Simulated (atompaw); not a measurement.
Plane-wave convergence, PAW (atompaw) potential for titanium (Ti)

```json
{
  "Element": "Ti (Z = 22)",
  "Generator": "atompaw 4.2.0.5",
  "Type": "PAW",
  "Functional": "PBE",
  "Relativity": "scalar-relativistic",
  "Frozen core": "[Ne] 3s2",
  "Valence charge": "10",
  "Reference configuration": "3p6 3d2 4s0 4p0 (charge +2)",
  "Partial waves": "4s (bound, empty): rc 2.60 bohr; 4s channel at 3.45 Ry: rc 2.60 bohr; 3p (bound): rc 1.15 bohr; 4p (bound, empty): rc 2.00 bohr; 3d (bound): rc 2.60 bohr; 3d channel at -1.1 Ry: rc 2.60 bohr",
  "Local potential": "bessel scheme, radius 1.95 bohr",
  "Core correction": "smooth core density matched at 2.25 bohr",
  "Augmentation charge": "sinc compensation charge, radius 1.70 bohr; PAW radius 2.60 bohr; waves and projectors: custom polynom2 7 10 vanderbiltortho"
}
```

The pseudo-atom Hamiltonian at the reference potential is diagonalised in spherical Bessel functions j_l(qr) that vanish at 20 bohr, with q² up to the cutoff. All-electron valence levels (Ry): 4s -1.2417, 3p -4.0251, 4p -0.9121, 3d -1.4465.

Question: How do the lowest levels (Ry) of each channel move with the cutoff, and are there ghosts?

Answer:

| cutoff (Ry) | s #1 | s #2 | p #1 | p #2 | d #1 | d #2 | f #1 | f #2 | Σ f·Δε (mRy) |
| --- | --- | --- | --- | --- | --- | --- | --- | --- | --- |
| 8 | -1.2408 | -0.4934 | -1.4987 | -0.6764 | -1.4057 | -0.4889 | -0.2842 | -0.1609 | 15237.9 |
| 15 | -1.2417 | -0.4937 | -3.7313 | -0.9098 | -1.4389 | -0.4894 | -0.2843 | -0.1610 | 1775.9 |
| 25 | -1.2417 | -0.4937 | -4.0106 | -0.9121 | -1.4434 | -0.4897 | -0.2843 | -0.1610 | 91.1 |
| 35 | -1.2417 | -0.4937 | -4.0164 | -0.9121 | -1.4454 | -0.4898 | -0.2843 | -0.1610 | 52.0 |
| 50 | -1.2417 | -0.4937 | -4.0194 | -0.9121 | -1.4462 | -0.4898 | -0.2843 | -0.1610 | 32.6 |
| 70 | -1.2417 | -0.4937 | -4.0201 | -0.9121 | -1.4464 | -0.4898 | -0.2843 | -0.1610 | 28.0 |
| 100 | -1.2417 | -0.4937 | -4.0213 | -0.9121 | -1.4464 | -0.4898 | -0.2843 | -0.1610 | 20.3 |
| 140 | -1.2417 | -0.4937 | -4.0217 | -0.9121 | -1.4464 | -0.4898 | -0.2843 | -0.1610 | 17.9 |
| 180 | -1.2417 | -0.4937 | -4.0221 | -0.9121 | -1.4465 | -0.4898 | -0.2843 | -0.1610 | 16.0 |
| 260 | -1.2417 | -0.4937 | -4.0240 | -0.9121 | -1.4465 | -0.4898 | -0.2843 | -0.1610 | 4.1 |
| 400 | -1.2417 | -0.4937 | -4.0247 | -0.9121 | -1.4465 | -0.4898 | -0.2843 | -0.1610 | 0.0 |

Result: no extra level below or beside the all-electron valence levels (s, p, d, f tested); 10 mRy is reached at 230 Ry and 1 mRy at over 300 Ry.

Timing: the atompaw run behind this needed 2.4 s of wall time on one thread (processor not recorded).
